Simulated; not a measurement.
Reaction (formal exchange of groups at a C–O bond): `C[CH2][Al]([OH])[O]C` + `C1C[SiH2]O1` → `C[SiH]1CCO1` + `C[CH2][Al]([OH])[OH]`

Gas-phase electronic energies from the program, PBE0-D4/def2-TZVP geometries. CCSD(T)/CBS adds triple-zeta CCSD(T) − MP2 to the extrapolated MP2 energy (def2 sets, frozen cores). Each species was taken in one conformer, which may not be the lowest.

`C[CH2][Al]([OH])[O]C`:

```xyz
15

C     1.904   -0.275    0.360
C     1.262    1.021   -0.132
Al   -0.668    1.010   -0.404
O    -1.400    2.441   -0.945
O    -1.679   -0.313   -0.146
C    -1.628   -1.642    0.265
H     2.987   -0.174    0.481
H     1.736   -1.102   -0.335
H     1.502   -0.586    1.328
H     1.484    1.842    0.561
H     1.718    1.335   -1.079
H    -2.342    2.502   -1.098
H    -2.262   -1.792    1.147
H    -2.001   -2.300   -0.527
H    -0.613   -1.968    0.522
```

`C1C[SiH2]O1`:

Z-matrix (Å, degrees):
```
C
Si 1 2.268
O 1 1.448 2 47.2
C 1 1.547 2 54.9 3 179.7
H 1 1.093 2 125.4 3 84.2
H 1 1.093 2 125.0 3 -84.7
H 2 1.488 1 126.0 3 -85.1
H 2 1.488 1 125.6 3 85.6
H 4 1.089 1 114.3 2 116.6
H 4 1.089 1 114.2 2 -116.4
```

`C[SiH]1CCO1`:

Z-matrix (Å, degrees):
```
Si
C 1 1.876
C 1 2.272 2 42.4
C 1 1.857 2 120.1 3 115.3
O 1 1.671 2 81.9 3 1.5
H 1 1.492 2 116.4 3 -110.2
H 2 1.090 1 116.8 3 -113.1
H 2 1.089 1 117.8 3 113.7
H 3 1.093 1 123.6 2 -96.2
H 3 1.093 1 126.9 2 94.9
H 4 1.092 1 111.4 2 -40.5
H 4 1.094 1 110.4 2 -160.8
H 4 1.094 1 110.5 2 80.3
```

`C[CH2][Al]([OH])[OH]`:

Z-matrix (Å, degrees):
```
C
C 1 1.529
H 1 1.092 2 111.6
H 1 1.092 2 111.6 3 119.1
H 1 1.094 2 111.8 3 -120.5
Al 2 1.949 1 115.5 3 -59.5
H 2 1.098 1 110.2 3 63.1
H 2 1.098 1 110.2 3 177.9
O 6 1.695 2 118.9 1 0.2
O 6 1.700 2 124.3 1 -179.8
H 9 0.956 6 122.3 2 180.0
H 10 0.955 6 124.1 2 0.1
```

```tsv
level	ΔE (kJ/mol)
HF/def2-TZVPP	-96.2
HF/CBS(def2)	-95.8
```

Problem. What does CCSD(T)/CBS give? (Estimate.)

Solution. The program gave: -115.6 kJ/mol. The listed levels differ from it by 19.4, 19.8 kJ/mol.

Largest T1 diagnostic among the species: 0.011.

In def2-TZVPP, CCSD(T) changes the Hartree–Fock value by −15.7 kJ/mol (the triples alone add −1.5 kJ/mol) and MP2 changes it by −23.3 kJ/mol.

CCSD(T)/CBS has its own doubt, a few kJ/mol and more with outer-core shells, so smaller differences from it don't rank the levels.

Wall times of runs on species here (10 to 15 atoms): PBE0-D4/def2-TZVPP single point (4 runs), 3 to 4.1 s each on 2 to 4 threads, plus one NVIDIA H100 GPU for one of the runs; PBE0-D4/def2-TZVP relaxation (4 runs), 20 to 63 s each on 2 to 4 threads, plus one NVIDIA H100 GPU for one of the runs; CCSD(T)/def2-TZVPP single point (4 runs), 18 s to 3.7 min each on 2 to 4 threads, plus one NVIDIA H100 GPU for one of the runs; PBE0-D4/def2-TZVP vibrational analysis (3 runs), 2.1 to 2.7 min each on 2 to 4 threads, plus one NVIDIA H100 GPU for one of the runs. They ran on various AMD EPYC and Arm Neoverse processors. The hosts and some GPUs were shared, and the program was a development build.
